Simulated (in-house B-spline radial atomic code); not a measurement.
Inner levels of meitnerium as electrons are removed. A shift is the extra binding of the orbital against the neutral atom ([Rn] 5f14 6d3/2(4) 6d5/2(3) 7s2). The density at the nucleus is averaged over the nuclear charge. Computed with an all-electron radial atomic-structure program (B-spline basis): Dirac-Hartree-Fock, jj configuration that fills j = l - 1/2 first, finite nuclei.

For ions that NIST doesn't list, the configuration is carried over from the isoelectronic series.

A number in brackets counts the electrons of a j subshell.

```tsv
ion	configuration	shift of 4f7/2 (eV)	shift of 4p3/2 (eV)	shift of 4d3/2 (eV)	radius of 4f7/2 (bohr)	radius of 4p3/2 (bohr)	radius of 4d3/2 (bohr)	Σ<r²> (bohr²)	change of density at nucleus (bohr⁻³)
Mt13+	[Rn] 5f5/2(6) 5f7/2(4)	246.97	247.86	247.92	0.26606	0.27746	0.26949	25.535	3316.7
Mt14+	[Rn] 5f5/2(6) 5f7/2(3)	?	?	?	?	?	?	?	?
Mt15+	[Rn] 5f5/2(6) 5f7/2(2)	312.59	313.96	314.23	0.26584	0.27732	0.26934	23.385	5470.4
Mt16+	[Rn] 5f5/2(6) 5f7/2(1)	346.73	348.33	348.73	0.2657	0.27724	0.26925	22.395	6612.6
Mt17+	[Rn] 5f5/2(6)	381.72	383.56	384.09	0.26555	0.27715	0.26915	21.454	7797.9
Mt18+	[Rn] 5f5/2(5)	418.52	420.15	420.59	0.26534	0.27705	0.26901	20.57	9077.8
Mt19+	[Rn] 5f5/2(4)	456.18	457.56	457.92	0.26511	0.27695	0.26886	19.726	10401.1
Mt20+	[Xe] 4f14 5d10 5f5/2(6) 5f7/2(2) 6s2 6p1/2(1)	?	?	?	?	?	?	?	?
Mt21+	[Xe] 4f14 5d10 5f5/2(6) 5f7/2(2) 6s2	473.96	474.49	475.49	0.2654	0.27718	0.26905	15.282	5782.4
Mt22+	[Xe] 4f14 5d10 5f5/2(6) 5f7/2(1) 6s2	?	?	?	?	?	?	?	?
Mt23+	[Xe] 4f14 5d10 5f5/2(6) 6s2	549.97	550.91	552.25	0.26502	0.27696	0.26881	13.889	8158.4
Mt24+	[Xe] 4f14 5d10 5f5/2(5) 6s2	590.18	590.83	592.12	0.26476	0.27685	0.26864	13.248	9476
Mt25+	[Xe] 4f14 5d10 5f5/2(4) 6s2	631.18	631.52	632.76	0.26449	0.27672	0.26846	12.632	10836.3
Mt26+	[Xe] 4f14 5d10 5f5/2(3) 6s2	672.96	672.97	674.17	0.2642	0.27659	0.26827	12.038	12239
Mt27+	[Xe] 4f14 5d10 5f5/2(2) 6s2	715.53	715.19	716.33	0.26389	0.27645	0.26807	11.467	13684.2
Mt28+	[Xe] 4f14 5d10 5f5/2(1) 6s2	758.86	758.14	759.24	0.26357	0.2763	0.26785	10.916	15172.1
Mt29+	[Xe] 4f14 5d10 5f5/2(1) 6s1	793.61	792.67	793.94	0.26341	0.27621	0.26775	10.096	1614.1
Mt30+	[Xe] 4f14 5d10 5f5/2(1)	828.76	827.6	829.03	0.26324	0.27611	0.26764	9.2944	-12401.1
Mt31+	[Xe] 4f14 5d10	873.89	872.31	873.7	0.26289	0.27595	0.2674	8.8011	-11503.9
Mt32+	[Xe] 4f14 5d3/2(4) 5d5/2(5)	920.78	918.96	920.8	0.2625	0.27577	0.26717	8.3617	-10165.4
Mt33+	[Xe] 4f14 5d3/2(4) 5d5/2(4)	968.22	966.15	968.45	0.26211	0.27558	0.26692	7.9329	-8790.5
```

Fill in the row of Mt14+.

shift of 4f7/2 (eV): 279.33; shift of 4p3/2 (eV): 280.46; shift of 4d3/2 (eV): 280.62; radius of 4f7/2 (bohr): 0.26596; radius of 4p3/2 (bohr): 0.2774; radius of 4d3/2 (bohr): 0.26942; Σ<r²> (bohr²): 24.43; change of density at nucleus (bohr⁻³): 4371.6.

Fill in the row of Mt20+.

shift of 4f7/2 (eV): 444.2; shift of 4p3/2 (eV): 444.8; shift of 4d3/2 (eV): 445.84; radius of 4f7/2 (bohr): 0.26549; radius of 4p3/2 (bohr): 0.27723; radius of 4d3/2 (bohr): 0.26912; Σ<r²> (bohr²): 16.361; change of density at nucleus (bohr⁻³): 7317.4.

Fill in the row of Mt22+.

shift of 4f7/2 (eV): 511.57; shift of 4p3/2 (eV): 512.3; shift of 4d3/2 (eV): 513.47; radius of 4f7/2 (bohr): 0.26522; radius of 4p3/2 (bohr): 0.27707; radius of 4d3/2 (bohr): 0.26893; Σ<r²> (bohr²): 14.571; change of density at nucleus (bohr⁻³): 6949.3.

Cost: 22 timed runs behind this took 0.8 to 3.4 s of wall time each (median 1.3 s), on one thread (processor not recorded).
